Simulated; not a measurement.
The numbers below are computed, except where a source is named.
Species: No LXXV. Configuration: [Ar] 3d10.

Level of theory: Dirac Kohn-Sham, PBEsol, spin-unpolarised, spherical densities, point nucleus (a radial shooting solver on a logarithmic mesh with Libxc functionals).

Energy parts (Ry):
part                        energy
total                  -62791.0457
kinetic                 85380.6039
electron-nucleus      -155922.6252
Hartree                  8488.3263
exchange-correlation     -737.3508

Orbitals (lengths in bohr, moments of r in powers of bohr):
| orbital | occ. | eigenvalue (Ry) | <r> | <r^4> | small-component weight |
|---|---|---|---|---|---|
| 1s1/2 | 2 | -11414.19 | 0.01157 | 1.095e-07 | 1.64e-01 |
| 2s1/2 | 2 | -2526.400 | 0.04759 | 0.00001387 | 3.97e-02 |
| 2p1/2 | 2 | -2457.453 | 0.03791 | 7.654e-06 | 3.97e-02 |
| 2p3/2 | 4 | -1976.764 | 0.04954 | 0.00001762 | 3.20e-02 |
| 3s1/2 | 2 | -918.6165 | 0.1226 | 0.0004557 | 1.43e-02 |
| 3p1/2 | 2 | -888.8964 | 0.1143 | 0.0003754 | 1.42e-02 |
| 3p3/2 | 4 | -769.5624 | 0.1335 | 0.0006605 | 1.21e-02 |
| 3d3/2 | 4 | -727.4830 | 0.1140 | 0.0003943 | 1.19e-02 |
| 3d5/2 | 6 | -704.4281 | 0.1195 | 0.0004589 | 1.14e-02 |

The highest occupied level is 3d5/2 at -9584.2 eV. The density falls to 0.001 e/bohr^3 at r = 0.46 bohr.

Run time: the run behind this took 0.08 s of wall time on one thread (processor not recorded).
